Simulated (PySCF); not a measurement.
From a computed spectrum to the compound

A species of 13 atoms with charge -1 has these harmonic modes (PBE0, small Gaussian bases with core potentials, PySCF 2.14.0):

| cm⁻¹ | km/mol | symmetry |
| --- | --- | --- |
| 88 | 0.0 | a |
| 92 | 0.2 | e |
| 92 | 0.2 | e |
| 133 | 0.5 | e |
| 133 | 0.5 | e |
| 140 | 3.0 | a |
| 383 | 71.3 | e |
| 383 | 71.3 | e |
| 389 | 47.7 | a |
| 551 | 0.0 | a |
| 565 | 4.0 | e |
| 565 | 4.0 | e |
| 670 | 18.5 | e |
| 670 | 18.5 | e |
| 675 | 64.9 | a |
| 1088 | 1.9 | e |
| 1088 | 1.9 | e |
| 1102 | 0.4 | a |
| 1423 | 0.0 | a |
| 1423 | 0.2 | e |
| 1423 | 0.2 | e |
| 1432 | 0.9 | e |
| 1432 | 0.9 | e |
| 1437 | 0.0 | a |
| 3011 | 52.7 | a |
| 3011 | 101.1 | e |
| 3011 | 101.1 | e |
| 3116 | 0.0 | a |
| 3118 | 70.9 | e |
| 3118 | 70.9 | e |
| 3127 | 19.6 | e |
| 3127 | 19.6 | e |
| 3128 | 77.6 | a |

(1) Which species is it, and in which structure?

## Answers

(1) [Pb(CH3)3]− (singlet):
```xyz
13

Pb    0.0000    0.0000   -0.2433
C     1.9649   -0.0862    1.0789
H     2.6264    0.7708    0.8597
H     1.6983   -0.0584    2.1496
H     2.5302   -1.0147    0.8825
C    -0.9078    1.7447    1.0789
H    -1.9807    1.8892    0.8597
H    -0.7985    1.4999    2.1496
H    -0.3864    2.6986    0.8825
C    -1.0571   -1.6585    1.0789
H    -0.6457   -2.6599    0.8597
H    -0.8997   -1.4415    2.1496
H    -2.1439   -1.6839    0.8825
```
Ideal gas at 298.15 K and 1 bar: S = 388.5 J/(mol K), Cp = 131.9 J/(mol K), H − H(0 K) = 26.4 kJ/mol (rigid rotor, harmonic modes, spin degeneracy alone). 
 Other answers can fit too; this one was computed.

Cost: the PySCF run behind this (13 atoms in its input) took 1.9 min (wall time) on 2 threads of Arm Neoverse V1. The host was shared, so the time is rough.
